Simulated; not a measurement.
All-electron atom: Nd I in [Kr] 4d10 4f4 5s2 5p5 6s2 7s1 (not the ground configuration).

All-electron calculation, Dirac Kohn-Sham, LDA (Slater exchange, Perdew-Wang correlation), spin-unpolarised, spherical densities, point nucleus; open shells are shared between the two j in proportion to 2j + 1. Program: a radial shooting solver on a logarithmic mesh with Libxc functionals.

Energy parts (eV):
part                      energy
total                 -261829.79
kinetic                282323.30
electron-nucleus      -639528.82
Hartree                101248.72
exchange-correlation    -5872.99

Orbitals (lengths in bohr, moments of r in powers of bohr; r(max) is where P^2 peaks):
| orbital | occ. | eigenvalue (eV) | <1/r> | r(max) | <r^4> | small-component weight |
|---|---|---|---|---|---|---|
| 1s1/2 | 2 | -43328.11 | 66.01 | 0.01511 | 1.530e-06 | 4.95e-02 |
| 2s1/2 | 2 | -7012.478 | 15.62 | 0.08572 | 0.0002485 | 1.08e-02 |
| 2p1/2 | 2 | -6637.319 | 15.61 | 0.06509 | 0.0001553 | 1.09e-02 |
| 2p3/2 | 4 | -6117.862 | 14.03 | 0.07054 | 0.0001968 | 1.02e-02 |
| 3s1/2 | 2 | -1526.651 | 5.657 | 0.2442 | 0.009974 | 3.35e-03 |
| 3p1/2 | 2 | -1366.138 | 5.574 | 0.2310 | 0.009195 | 3.29e-03 |
| 3p3/2 | 4 | -1262.484 | 5.177 | 0.2427 | 0.01099 | 3.10e-03 |
| 3d3/2 | 4 | -981.9934 | 5.050 | 0.1940 | 0.008234 | 2.98e-03 |
| 3d5/2 | 6 | -959.5613 | 4.950 | 0.1973 | 0.008704 | 2.92e-03 |
| 4s1/2 | 2 | -309.1717 | 2.354 | 0.5656 | 0.2538 | 1.05e-03 |
| 4p1/2 | 2 | -248.6211 | 2.250 | 0.5728 | 0.2950 | 9.77e-04 |
| 4p3/2 | 4 | -226.0145 | 2.115 | 0.5982 | 0.3526 | 9.10e-04 |
| 4d3/2 | 4 | -126.3541 | 1.895 | 0.6141 | 0.5356 | 7.56e-04 |
| 4d5/2 | 6 | -122.3636 | 1.861 | 0.6225 | 0.5674 | 7.38e-04 |
| 4f5/2 | 1.71429 | -9.5166 | 1.285 | 0.6595 | 6.193 | 3.85e-04 |
| 4f7/2 | 2.28571 | -9.0947 | 1.271 | 0.6648 | 6.631 | 3.78e-04 |
| 5s1/2 | 2 | -47.7487 | 0.9147 | 1.313 | 8.381 | 2.28e-04 |
| 5p1/2 | 1.66667 | -31.2147 | 0.8081 | 1.434 | 13.94 | 1.82e-04 |
| 5p3/2 | 3.33333 | -27.9812 | 0.7615 | 1.506 | 17.16 | 1.66e-04 |
| 6s1/2 | 2 | -6.8439 | 0.3347 | 3.363 | 396.2 | 3.69e-05 |
| 7s1/2 | 1 | -1.3315 | 0.1279 | 8.958 | 15360 | 6.15e-06 |

The highest occupied level is 7s1/2 at -1.332 eV. Summed over all electrons, <r^2> = 174.8 bohr^2, which gives a Langevin (diamagnetic) susceptibility term of -138 x 10^-6 cm^3/mol.

The run behind this took 0.18 s (wall time) on one thread (processor not recorded).
